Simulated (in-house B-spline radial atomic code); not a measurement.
Ionisation energies along the 78-electron series, configuration [Xe] 4f14 5d10, as differences of self-consistent energies. NIST's values go from ground level to ground level; the uncertainty of those that are theory runs from under 0.1 % in few-electron ions to several per cent in heavy many-electron ones. Computed with a B-spline radial code for spherical atoms: non-relativistic Hartree-Fock, average of the configuration, point nuclei.

This level leaves out relativity, spin-orbit splitting included, which matters for heavy ions.

```json
{"ion": "Au+", "configuration after": "[Xe] 4f14 5d9", "ionisation energy (eV)": "20.1", "IE/(q+1)² (eV)": "5.0271", "-ε less Coulomb ΔSCF (eV)": "1.6791", "tabulated value (eV)": "20.203", "tabulated kind": "measured", "computed minus tabulated (eV)": "-0.1"}
{"ion": "Hg2+", "configuration after": "[Xe] 4f14 5d9", "ionisation energy (eV)": "35.0", "IE/(q+1)² (eV)": "3.8911", "-ε less Coulomb ΔSCF (eV)": "1.5176", "tabulated value (eV)": "34.49", "tabulated kind": "measured", "computed minus tabulated (eV)": "0.5"}
{"ion": "Tl3+", "configuration after": "[Xe] 4f14 5d9", "ionisation energy (eV)": "51.8", "IE/(q+1)² (eV)": "3.2355", "-ε less Coulomb ΔSCF (eV)": "1.4154", "tabulated value (eV)": "51.14", "tabulated kind": "measured", "computed minus tabulated (eV)": "0.6"}
{"ion": "Pb4+", "configuration after": "[Xe] 4f14 5d9", "ionisation energy (eV)": "70.2", "IE/(q+1)² (eV)": "2.8067", "-ε less Coulomb ΔSCF (eV)": "1.345", "tabulated value (eV)": "68.8", "tabulated kind": "semi-empirical", "computed minus tabulated (eV)": "1.4"}
{"ion": "Bi5+", "configuration after": "[Xe] 4f14 5d9", "ionisation energy (eV)": "90.1", "IE/(q+1)² (eV)": "2.5028", "-ε less Coulomb ΔSCF (eV)": "1.2936", "tabulated value (eV)": "88.4", "tabulated kind": "semi-empirical", "computed minus tabulated (eV)": "1.7"}
{"ion": "Po6+", "configuration after": "[Xe] 4f14 5d9", "ionisation energy (eV)": "111.5", "IE/(q+1)² (eV)": "2.2752", "-ε less Coulomb ΔSCF (eV)": "1.2546", "tabulated value (eV)": "108", "tabulated kind": "tabulated theory", "computed minus tabulated (eV)": "3.5"}
{"ion": "At7+", "configuration after": "[Xe] 4f14 5d9", "ionisation energy (eV)": "134.3", "IE/(q+1)² (eV)": "2.098", "-ε less Coulomb ΔSCF (eV)": "1.2242", "tabulated value (eV)": "130.1", "tabulated kind": "tabulated theory", "computed minus tabulated (eV)": "4.2"}
{"ion": "Rn8+", "configuration after": "[Xe] 4f14 5d9", "ionisation energy (eV)": "?", "IE/(q+1)² (eV)": "?", "-ε less Coulomb ΔSCF (eV)": "?", "tabulated value (eV)": "?", "tabulated kind": "tabulated theory", "computed minus tabulated (eV)": "?"}
{"ion": "Fr9+", "configuration after": "[Xe] 4f14 5d9", "ionisation energy (eV)": "183.9", "IE/(q+1)² (eV)": "1.8386", "-ε less Coulomb ΔSCF (eV)": "1.1803", "tabulated value (eV)": "179", "tabulated kind": "tabulated theory", "computed minus tabulated (eV)": "4.9"}
{"ion": "Ra10+", "configuration after": "[Xe] 4f14 5d9", "ionisation energy (eV)": "210.6", "IE/(q+1)² (eV)": "1.7405", "-ε less Coulomb ΔSCF (eV)": "1.1642", "tabulated value (eV)": "204.9", "tabulated kind": "tabulated theory", "computed minus tabulated (eV)": "5.7"}
{"ion": "Ac11+", "configuration after": "[Xe] 4f14 5d9", "ionisation energy (eV)": "238.6", "IE/(q+1)² (eV)": "1.657", "-ε less Coulomb ΔSCF (eV)": "1.1508", "tabulated value (eV)": "233", "tabulated kind": "tabulated theory", "computed minus tabulated (eV)": "5.6"}
{"ion": "Th12+", "configuration after": "[Xe] 4f14 5d9", "ionisation energy (eV)": "?", "IE/(q+1)² (eV)": "?", "-ε less Coulomb ΔSCF (eV)": "?", "tabulated value (eV)": "?", "tabulated kind": "tabulated theory", "computed minus tabulated (eV)": "?"}
{"ion": "Pa13+", "configuration after": "[Xe] 4f14 5d9", "ionisation energy (eV)": "298.4", "IE/(q+1)² (eV)": "1.5222", "-ε less Coulomb ΔSCF (eV)": "1.1305", "tabulated value (eV)": "292", "tabulated kind": "tabulated theory", "computed minus tabulated (eV)": "6.4"}
{"ion": "U14+", "configuration after": "[Xe] 4f14 5d9", "ionisation energy (eV)": "330.1", "IE/(q+1)² (eV)": "1.467", "-ε less Coulomb ΔSCF (eV)": "1.1227", "tabulated value (eV)": "323", "tabulated kind": "tabulated theory", "computed minus tabulated (eV)": "7.1"}
{"ion": "Np15+", "configuration after": "[Xe] 4f14 5d9", "ionisation energy (eV)": "363.0", "IE/(q+1)² (eV)": "1.4179", "-ε less Coulomb ΔSCF (eV)": "1.1161", "tabulated value (eV)": "355", "tabulated kind": "tabulated theory", "computed minus tabulated (eV)": "8.0"}
{"ion": "Pu16+", "configuration after": "[Xe] 4f14 5d9", "ionisation energy (eV)": "397.1", "IE/(q+1)² (eV)": "1.3741", "-ε less Coulomb ΔSCF (eV)": "1.1106", "tabulated value (eV)": "389", "tabulated kind": "tabulated theory", "computed minus tabulated (eV)": "8.1"}
{"ion": "Am17+", "configuration after": "[Xe] 4f14 5d9", "ionisation energy (eV)": "432.4", "IE/(q+1)² (eV)": "1.3346", "-ε less Coulomb ΔSCF (eV)": "1.106", "tabulated value (eV)": "424", "tabulated kind": "tabulated theory", "computed minus tabulated (eV)": "8.4"}
{"ion": "Cm18+", "configuration after": "[Xe] 4f14 5d9", "ionisation energy (eV)": "?", "IE/(q+1)² (eV)": "?", "-ε less Coulomb ΔSCF (eV)": "?", "tabulated value (eV)": "?", "tabulated kind": "tabulated theory", "computed minus tabulated (eV)": "?"}
{"ion": "Bk19+", "configuration after": "[Xe] 4f14 5d9", "ionisation energy (eV)": "506.6", "IE/(q+1)² (eV)": "1.2664", "-ε less Coulomb ΔSCF (eV)": "1.0988", "tabulated value (eV)": "497", "tabulated kind": "tabulated theory", "computed minus tabulated (eV)": "9.6"}
{"ion": "Cf20+", "configuration after": "[Xe] 4f14 5d9", "ionisation energy (eV)": "545.4", "IE/(q+1)² (eV)": "1.2367", "-ε less Coulomb ΔSCF (eV)": "1.0961", "tabulated value (eV)": "536", "tabulated kind": "tabulated theory", "computed minus tabulated (eV)": "9.4"}
{"ion": "Es21+", "configuration after": "[Xe] 4f14 5d9", "ionisation energy (eV)": "585.4", "IE/(q+1)² (eV)": "1.2095", "-ε less Coulomb ΔSCF (eV)": "1.0939", "tabulated value (eV)": "576", "tabulated kind": "tabulated theory", "computed minus tabulated (eV)": "9.4"}
```

Problem. Fill in the row of Rn8+.

Solution. ionisation energy (eV): 158.4; IE/(q+1)² (eV): 1.9556; -ε less Coulomb ΔSCF (eV): 1.1999; tabulated value (eV): 154; computed minus tabulated (eV): 4.4.

Problem. Fill in the row of Th12+.

Solution. ionisation energy (eV): 267.9; IE/(q+1)² (eV): 1.585; -ε less Coulomb ΔSCF (eV): 1.1397; tabulated value (eV): 262; computed minus tabulated (eV): 5.9.

Problem. Fill in the row of Cm18+.

Solution. ionisation energy (eV): 468.9; IE/(q+1)² (eV): 1.2989; -ε less Coulomb ΔSCF (eV): 1.1021; tabulated value (eV): 460; computed minus tabulated (eV): 8.9.

Problem. How far is this level of theory from the measured and semi-empirical values?

Solution. Over those 5 rows the differences run from -0.0945 to +1.7 eV (mean absolute value 0.86 eV). The calculation leaves out relativity, correlation and, in open shells, the multiplet splittings that an average leaves out.

Cost: 42 timed runs behind this needed 0.06 to 0.26 s of wall time each (median 0.11 s), on one thread (processor not recorded).
